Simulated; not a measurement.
Consider the silylene formation by 1,1-elimination: `F[SiH2][SiH]1C[SiH2]1` → `C1[SiH2][SiH2]1` + `F[SiH]`.

Isolated molecules relaxed with PBE0-D4/def2-TZVP; ΔE leaves out vibrations. CBS: MP2 limit from def2 TZ/QZ plus the TZ coupled-cluster correction, frozen cores. This one scheme is used for every species. Functionals use def2-TZVPP. B3LYP here is the variant with VWN-RPA as its local correlation; programs differ in this. Each species was taken in one conformer, which may not be the lowest.

```
             level  ΔE (kJ/mol)  difference from CCSD(T)/CBS
         r2SCAN-D4        232.4                         21.7
          B3LYP-D4        204.1                         -6.6
           ωB97X-V        217.0                          6.3
           ωB97M-V        197.2                        -13.5
            B2PLYP        200.7                        -10.0
               PBE        209.4                         -1.3
            r2SCAN        229.8                         19.1
     HF/def2-TZVPP        188.2                        -22.5
    MP2/def2-TZVPP        218.9                          8.2
SCS-MP2/def2-TZVPP        206.2                         -4.5
   CCSD/def2-TZVPP        199.7                        -11.0
CCSD(T)/def2-TZVPP        204.4                         -6.3
    MP2/def2-QZVPP        222.2                         11.5
SCS-MP2/def2-QZVPP        209.9                         -0.8
      HF/CBS(def2)        187.6                        -23.1
    CCSD/CBS(def2)        206.0                         -4.7
       CCSD(T)/CBS        210.7                            0
```

Largest T1 diagnostic among the species: 0.015.

From PBE to PBE0 (25 % exact exchange), in def2-TZVPP and without D4, ΔE moves by +9.9 kJ/mol. The D4 term adds +14.7 kJ/mol with B3LYP and +8.3 kJ/mol with PBE0; it sums over pairs of atoms, weighted by their polarisabilities, and B3LYP, whose exchange is more repulsive, gets the larger term.

CCSD(T)/CBS has its own doubt, a few kJ/mol and more with outer-core shells, so smaller differences from it don't rank the levels.

Wall-clock times of runs on species here (3 to 12 atoms): PBE0-D4/def2-TZVPP single point (3 runs), 0.4 to 3.7 s each on 2 to 4 threads; r2SCAN-D4/def2-TZVPP single point (3 runs), 1 to 4.6 s each on 2 to 4 threads; B3LYP-D4/def2-TZVPP single point (3 runs), 0.5 to 7 s each on 2 to 4 threads; wB97M-V/def2-TZVPP single point (3 runs), 1.6 to 12 s each on 2 to 4 threads; MP2/def2-QZVPP single point (2 runs), 18 to 26 s each on 2 to 4 threads; PBE0-D4/def2-TZVP vibrational analysis (2 runs), 3.7 to 73 s each on 2 threads. The processor was AMD EPYC 7B13 (where recorded). Some hosts were shared, and the program was a development build.
